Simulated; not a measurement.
Values are calculated unless marked as measured or tabulated.
Ar2+, 16 electrons, occupied as [Ne] 3p4 4s2 (not the ground configuration).

Level of theory: scalar-relativistic Kohn-Sham, PBE, spin-polarised, spherical densities, finite nucleus; open shells are filled with parallel spins first; Fermi nuclear charge, rms radius 3.4274 fm (a radial shooting solver on a logarithmic mesh with Libxc functionals).

Energy parts (eV):
| part | energy |
|---|---|
| total | -14274.947 |
| kinetic | 14352.177 |
| electron-nucleus | -33392.305 |
| Hartree | 5561.756 |
| exchange-correlation | -796.574 |

Orbitals (lengths in bohr, moments of r in powers of bohr):
orbital  occ.  eigenvalue (eV)   <1/r>
1s up       1        -3172.540   17.69
1s down     1        -3171.995   17.70
2s up       1        -346.9527   3.561
2s down     1        -346.4220   3.561
2p up       3        -280.1653   3.463
2p down     3        -279.4313   3.462
3p up       3         -49.2461   1.010
3p down     1         -45.8745  0.9997
4s up       1         -18.1721  0.4321
4s down     1         -17.8258  0.4231

The highest occupied level is 4s down at -17.826 eV. Spin moment in Bohr magnetons: 2. The electron density at the nucleus is 4329 e/bohr^3 (large components only). The density falls to 0.001 e/bohr^3 at r = 4.54 bohr.

The calculation behind this took 0.11 s of wall time on one thread (processor not recorded).
